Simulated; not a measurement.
`C=N[SiH2]Cl` + `[OH][GeH3]` → `Cl[SiH2][O][GeH3]` + `C=N` at 600 K and 1 bar (ligand exchange at the Si–N bond).

Gas-phase electronic energies from the program, PBE0-D4/def2-TZVP geometries. CBS: MP2 limit from def2 TZ/QZ plus the TZ coupled-cluster correction, frozen cores. This one scheme is used for every species. For Ge outer-core shells are correlated without core-valence functions, which leaves a few kJ/mol of doubt a bond. Scalar relativity is left out up to krypton. One conformer a species, not always the lowest.

```
            species  CCSD(T)/CBS energy (Eh)  H − E (kJ/mol)  S (J/(mol·K))
      `C=N[SiH2]Cl`               -844.05696           178.8          383.6
       `[OH][GeH3]`              -2153.69723           132.5          324.6
`Cl[SiH2][O][GeH3]`              -2903.25837           183.4          457.9
              `C=N`                -94.52360           129.6          259.4
```

H − E and S are ideal-gas, rigid-rotor, harmonic terms from PBE0-D4/def2-TZVP, for one conformer and one mirror image of each species. 1 Eh = 2625.50 kJ/mol, R = 8.31446 J/(mol·K).

Q: By hand: ΔE, ΔH, ΔS and ΔG.

A: ΔE = (-2903.25837) + (-94.52360) − (-844.05696) − (-2153.69723) = -0.02778 Eh = -72.9 kJ/mol. Δ(H − E) = 183.4 + 129.6 − 178.8 − 132.5 = 1.7, so ΔH = -71.2 kJ/mol. ΔS = 457.9 + 259.4 − 383.6 − 324.6 = 9.1 J/(mol·K). ΔG = -71.2 − 600 × (9.1)/1000 = -76.7 kJ/mol.

Q: By hand: the equilibrium constant, and the temperature at which ΔG would vanish if ΔH and ΔS stayed fixed.

A: log₁₀ K = −ΔG/(RT ln 10) = 6.7. ΔH and −TΔS have one sign here, so there is no such temperature.

The number of gas molecules stays the same, so ΔS is small and ΔH decides. A doubt of 5 kJ/mol in ΔE shifts log₁₀ K by 0.4 here. Other conformers and mirror images would add mixing entropy, several J/(mol·K) or more a flexible species. Modes under 60 cm⁻¹, often nearly free rotors, make the harmonic entropy too high. These are equilibria of isolated gas molecules and say nothing of rates. Largest T1 diagnostic: 0.012 (customary marks: 0.02 for closed shells, 0.045 for open ones).

ΔS is within the doubt of such terms, so its sign, and with it that verdict, could turn.

Wall-clock times of runs on species here (5 to 9 atoms): PBE0-D4/def2-TZVP relaxation (4 runs), 2.2 s to 5.7 min each; PBE0-D4/def2-TZVP vibrational analysis (4 runs), 11 s to 7.6 min each. They ran on 2 to 4 threads of Arm Neoverse V1 or Intel Xeon 6975P-C (where recorded). Some hosts were shared, so the times are rough. The program was a development build.
